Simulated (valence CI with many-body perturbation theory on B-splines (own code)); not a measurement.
Questions on Ra57+

Computed by valence CI with perturbative core correlation (CI+MBPT): three valence electrons over a frozen Dirac-Fock core [Ar] 3d10, radial functions for each j: 11 s, 11 p, 9 d, 7 f, 5 g, 2 h, 1 i, with the one-electron correlation potential Σ1 (screened to all orders), the two-electron term Σ2, the three-electron term Σ3, Breit, model QED; selected single and double excitations, second order for the rest (own B-spline code, finite nucleus).

No measured spectrum was set against this ion. As an estimate, large intervals hold to a few tenths of a per cent, small ones and those within an open d or f shell to about a per cent.

Levels are named by their leading jj configuration (3d3/2^4 stands for four electrons in 3d with j = 3/2), which in mixed levels can hold well under half, so a name can repeat and another be missing.

Rates and lifetimes use the calculated energies. Strong lines usually hold to 10 to 20 %, long lifetimes can be off by a factor of two.

(1) What is the ground level?

(2) What are the static dipole polarisabilities of the lowest levels?

(3) Among levels below 77.807 Ry, which E1 lines absorb most strongly from the ground level?

(4) How well does LS coupling describe the low levels?

(5) Where does the other parity begin?

Results:

(1) (4s^2 4p1/2) J=1/2, composition 100 % 4s2 4p 2P°, g = 0.655.

(2) (4s^2 4p1/2) J=1/2 0.0117 bohr³, of which the core gives 0.000871.

(3) to (4s^2 4d3/2) J=3/2 at 2.688 nm, f = 0.922; to (4s 4p1/2 4p3/2) J=3/2 at 3.164 nm, f = 0.481; to (4s 4p1/2 4p3/2) J=1/2 at 3.145 nm, f = 0.423.

(4) Among the lowest 20 levels the leading LS term, summed over configurations, holds 66 % on average. For single configurations the figures are 65 % in LS and 98 % in jj coupling. Terms mix most in the J = 3/2 level at 43.933 Ry, where the leading one holds 32 %.

(5) At (4s 4p1/2^2) J=1/2, 9.947 Ry.

Run time: the run behind this needed 1.7 min on one thread of Arm Neoverse V2. The host was shared, so the time is rough.
